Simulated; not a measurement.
The same alkene loss along the group B, Al, Ga, In.

Program: an electronic-structure code. Geometries: PBE0-D4/def2-TZVP. ΔE: electronic, gas phase. CCSD(T)/CBS adds triple-zeta CCSD(T) − MP2 to the extrapolated MP2 energy (def2 sets, frozen cores). This one scheme is used for every species. DFT in def2-TZVPP. Elements past krypton have def2 core potentials. For Ga, In outer-core shells are correlated without core-valence functions, which leaves a few kJ/mol of doubt a bond. Scalar relativity is left out up to krypton. One conformer a species, not always the lowest.

```
                                reaction  ωB97X-V (eV)  PBE-D4 (eV)  PBE0-D4 (eV)  CCSD(T)/CBS(def2) (eV)
               `BN(C)CC` → `BNC` + `C=C`          1.02         0.98          1.06                    0.90
`CC[N](C)[AlH2]` → `C[NH][AlH2]` + `C=C`          0.98         0.96          1.04                    0.84
`CC[N](C)[GaH2]` → `C[NH][GaH2]` + `C=C`          1.00         0.99          1.06                    0.89
`CC[N](C)[InH2]` → `C[NH][InH2]` + `C=C`          1.01         1.00          1.08                    0.93
```

Largest T1 diagnostic: 0.016, for `C[NH][InH2]`.

Wall times of runs on species here (6 to 15 atoms): PBE-D4/def2-TZVPP single point (9 runs), 0.65 to 12 s each; CCSD(T)/def2-TZVPP single point (9 runs), 2.7 s to 14 min each. They ran on 2 to 8 threads of various AMD EPYC, Arm Neoverse and Intel Xeon processors (where recorded). Some hosts were shared with other jobs. The program was a development build.
